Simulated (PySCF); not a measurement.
Relativistic terms along the 12-electron series

Hartree-Fock calculated with PySCF 2.14 for the closed shells 1s1/2, 2s1/2, 2p1/2, 2p3/2, 3s1/2, each ion in its own even-tempered s, p basis with a Gaussian nucleus. DC is four-component Dirac-Coulomb; Gaunt and Breit enter at first order (for levels, after relaxing the spinors in their mean field); X2C-1e keeps the bare 1/r₁₂; QED is absent.

```json
{"ion": "Cl⁵⁺", "E(DC) (hartree)": "-453.866", "DC − non-relativistic (hartree)": "-1.457", "X2C-1e − DC (hartree)": "0.04141", "Gaunt (hartree)": "0.1155", "Breit (hartree)": "0.1071"}
{"ion": "V¹¹⁺", "E(DC) (hartree)": "-900.797", "DC − non-relativistic (hartree)": "-5.347", "X2C-1e − DC (hartree)": "0.1105", "Gaunt (hartree)": "0.3228", "Breit (hartree)": "0.2969"}
{"ion": "Zn¹⁸⁺", "E(DC) (hartree)": "-1621.157", "DC − non-relativistic (hartree)": "-16.59", "X2C-1e − DC (hartree)": "0.2582", "Gaunt (hartree)": "0.7791", "Breit (hartree)": "0.7133"}
{"ion": "Sr²⁶⁺", "E(DC) (hartree)": "-2713.599", "DC − non-relativistic (hartree)": "-45.23", "X2C-1e − DC (hartree)": "0.5452", "Gaunt (hartree)": "1.686", "Breit (hartree)": "1.539"}
{"ion": "Cd³⁶⁺", "E(DC) (hartree)": "-4500.145", "DC − non-relativistic (hartree)": "-122.0", "X2C-1e − DC (hartree)": "1.140", "Gaunt (hartree)": "3.593", "Breit (hartree)": "3.276"}
{"ion": "Ba⁴⁴⁺", "E(DC) (hartree)": "-6285.785", "DC − non-relativistic (hartree)": "-235.8", "X2C-1e − DC (hartree)": "1.861", "Gaunt (hartree)": "5.919", "Breit (hartree)": "5.395"}
{"ion": "Lu⁵⁹⁺", "E(DC) (hartree)": "-10574.072", "DC − non-relativistic (hartree)": "-661.3", "X2C-1e − DC (hartree)": "4.037", "Gaunt (hartree)": "12.85", "Breit (hartree)": "11.72"}
{"ion": "Rn⁷⁴⁺", "E(DC) (hartree)": "-16289.770", "DC − non-relativistic (hartree)": "-1564", "X2C-1e − DC (hartree)": "7.868", "Gaunt (hartree)": "24.42", "Breit (hartree)": "22.32"}
{"ion": "Rf⁹²⁺", "E(DC) (hartree)": "-25626.259", "DC − non-relativistic (hartree)": "-3873", "X2C-1e − DC (hartree)": "16.72", "Gaunt (hartree)": "47.80", "Breit (hartree)": "43.88"}
```

Question: Estimate the missing row, Sm⁵⁰⁺.

Answer: The calculation gives E(DC) (hartree) -7846.927; DC − non-relativistic (hartree) -365.8; X2C-1e − DC (hartree) 2.583; Gaunt (hartree) 8.241; Breit (hartree) 7.512.

Question: With what power of Z does each term grow between Z = 23 and Z = 104?

Answer: DC − non-relativistic: 4.36; X2C-1e − DC: 3.33; Gaunt: 3.31; Breit: 3.31. One-electron relativistic terms scale as Z⁴α² at low Z and faster as Zα grows; two-electron ones (picture change, Gaunt, Breit) as Z³α².

Time and hardware: 10 timed runs behind this took 94 s to 4 min of wall time each (median 2.6 min), on one thread of various AMD EPYC, Arm Neoverse and Intel Xeon processors. The hosts were shared with other jobs, which can slow a run.
